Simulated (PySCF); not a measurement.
**Vertical excitation energies**

Compound: CH₆N₂OSi₂.
InChI=1S/CH6N2OSi2/c4-1-3-5-2-6-3/h1-2H,5-6H2

The calculation used TDDFT wB97X-D/def2-SVPD, vertical, gas phase, core orbitals frozen in the response (PySCF). Geometry: GFN2-xTB, one conformer, isolated molecule. Torsions of this conformer, `[O:1]=[CH:2][N:3]1[SiH2:4][NH:5][SiH2:6]1`: O1–C2–N3–Si4 180°.

| state | E (eV) | λ (nm) | f | symmetry | main configurations (H = HOMO, L = LUMO) |
| --- | --- | --- | --- | --- | --- |
| S1 | 5.55 | 223.3 | 0.0009 | – | H→L+2 (97%) |
| S2 | 5.78 | 214.5 | 0.011 | A″ | H-1→L (80%), H-2→L (16%) |
| S3 | 6.27 | 197.7 | 0.0006 | – | H-2→L (77%), H-1→L (16%) |
| S4 | 6.56 | 189.1 | 0.0013 | – | H→L (78%), H-1→L+2 (8%) |
| S5 | 7.06 | 175.7 | 0.0003 | – | H-1→L+1 (78%), H-2→L+1 (10%) |
| S6 | 7.30 | 169.8 | 0.0000 | – | H-1→L+3 (67%), H-2→L+3 (17%) |
| S7 | 7.48 | 165.8 | 0.382 | A′ | H-1→L+2 (53%), H-2→L+2 (26%), H→L (14%) |
| S8 | 7.53 | 164.6 | 0.022 | A″ | H-2→L+1 (73%), H-1→L+1 (10%) |

Triplets, Tamm–Dancoff:

```json
{"state": "T1", "E (eV)": "5.10", "λ (nm)": "243.2", "main configurations (H = HOMO, L = LUMO)": "H→L+2 (96%)"}
{"state": "T2", "E (eV)": "5.53", "λ (nm)": "224.1", "main configurations (H = HOMO, L = LUMO)": "H-1→L+2 (47%), H-2→L+2 (43%)"}
{"state": "T3", "E (eV)": "5.54", "λ (nm)": "223.8", "main configurations (H = HOMO, L = LUMO)": "H-1→L (75%), H-2→L (20%)"}
```

The lowest singlet comes at 223 nm (536 kJ/mol) in the ultraviolet; it is very weak; its leading configuration is HOMO→LUMO+2 (97%). The strongest level in the table is S7 at 7.48 eV (166 nm, f = 0.382). Löwdin shares by element: HOMO oxygen 68%, carbon 15%, hydrogen 8% or more, nitrogen 6% or more; LUMO silicon 44%, nitrogen 9% or more, hydrogen 9% or more (atoms not listed hold the other 38%). The oscillator strengths of these states sum to 0.419; summed over the whole spectrum of an exact calculation they would give the number of electrons, 62 (Thomas–Reiche–Kuhn). The listed states span 1.98 eV. Weighted by f, the mean energy of these states is 7.43 eV. Symmetry labels in Cs follow from the direction of the transition dipole and are given only for states with f of 0.002 or more. The window holds the lowest 8 singlets.

The TDDFT wB97X-D/def2-SVPD run behind this (12 atoms in its input) took 25 s (wall time) on one thread (processor not recorded).
